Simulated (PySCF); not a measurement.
## Correlation energy of Pb- (lead, charge -1)

[Xe] 4f14 5d10 6s2 6p3, high-spin 4S determinant. Computed with PySCF 2.14 in def2-QZVPPD with the def2 core potential (60 electrons) (8s6p5d4f1g, 88 functions), with a scalar-relativistic core potential. Frozen: 5s2 5p6 5d10; 5 electrons correlated.

```
  level  correlation energy (mhartree)
   CCSD                         -62.51
    (T)                          -2.49
CCSD(T)                         -65.00
```

Diagnostics: T1 = 0.0081, D1 = 0.0195, largest double amplitude 0.034.

**Question.** Is a single reference adequate?

**Answer.** Yes, within this model without spin-orbit coupling: T1 lies below 0.03 and no double amplitude reaches 0.07.

Spin-orbit coupling is strong in this species, so the high-spin LS determinant is a model state.
